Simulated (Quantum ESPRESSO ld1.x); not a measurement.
The mean radii <r> (bohr) of the occupied orbitals of an atom or ion are listed with their occupations. Calculated with ld1.x of Quantum ESPRESSO 7.5: Dirac Kohn-Sham, PBEsol, spin-unpolarised, spherical densities, point nucleus.

orbital     occ.      <r>
1s1/2          2  0.01197
2s1/2          2  0.04936
2p1/2          2  0.03948
2p3/2          4  0.05088
3s1/2          2   0.1286
3p1/2          2   0.1202
3p3/2          4   0.1400
3d3/2          4   0.1201
3d5/2          6   0.1258
4s1/2          2   0.2668
4p1/2          2   0.2626
4p3/2          4   0.2947
4d3/2          4   0.2833
4d5/2          6   0.2919
4f5/2    1.71429   0.2650
4f7/2    2.28571   0.2688

Name the element and its charge. Open shells, if any, are shared by 2j + 1.

Answer. Z = 100, fermium, charge +50: Fm50+ in [Kr] 4d10 4f4. The 1s radius gives Z: for a bare nucleus <r> = (2 gamma + 1)/(2Z) with gamma = sqrt(1 - (Z/c)^2), 0.01184 bohr for Z = 100, and screening makes it slightly larger (0.01197 here). The occupations add up to 50, and the charge is Z minus that.

Cost: the run behind this took 0.71 s of wall time on one thread (processor not recorded).
